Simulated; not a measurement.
Reactions of C3H5BO (`CC#CBO`).

Program: an electronic-structure code. Geometries: PBE0-D4/def2-TZVP. ΔE: electronic, gas phase. CCSD(T)/CBS is the MP2 limit (def2-TZVPP, def2-QZVPP) plus CCSD(T) − MP2 in def2-TZVPP, frozen cores. This one scheme is used for every species, atoms too. DFT in def2-TZVPP. B3LYP here is the variant with VWN-RPA as its local correlation; programs differ in this. Open shells (•) are unrestricted, without spin–orbit coupling. Spin–orbit coupling would lower the free atoms: a little for B, C, O. One conformer a species, not always the lowest.

```
                                               reaction  B3LYP-D4 (kJ/mol)  HF/CBS(def2) (kJ/mol)  CCSD(T)/CBS(def2) (kJ/mol)
                  `CC#CBO` + `N#CO` → `N#COBO` + `C#CC`                -74                    -88                         -76
                                  `CC#CBO` → `OCC1=CB1`                194                    195                         195
                          `CC#CBO` + H₂ → `C#CBO` + CH₄                -42                    -58                         -46
                       `CC#CBO` → B• + 3 C• + 5 H• + O•               4357                   3242                        4334
                  `CC#CBO` + `C=CS` → `C=CSBO` + `C#CC`                -15                     -7                         -19
                          `CC#CBO` + H₂ → `C#CC` + `BO`                 37                     14                          32
`CC#CBO` + `O[SiH2][SiH3]` → `OBO[SiH2][SiH3]` + `C#CC`                -89                   -100                         -91
                     `CC#CBO` + CH₃OH → `CC#COC` + `BO`                135                    135                         145
                    `CC#CBO` + `OCS` → `OBSCO` + `C#CC`                -31                    -23                         -35
                        `CC#CBO` + NH₃ → `NBO` + `C#CC`                -63                    -71                         -64
```

Largest T1 diagnostic: 0.015, for `C#CBO`.

Wall-clock times of runs on species here (2 to 12 atoms): PBE0-D4/def2-TZVPP single point (19 runs), 0.05 to 3.1 s each; PBE0-D4/def2-TZVP vibrational analysis (16 runs), 0.15 s to 2.8 min each. They ran on 2 to 4 threads of various AMD EPYC, Arm Neoverse and Intel Xeon processors (where recorded). Some hosts were shared, so the times are rough. The program was a development build.
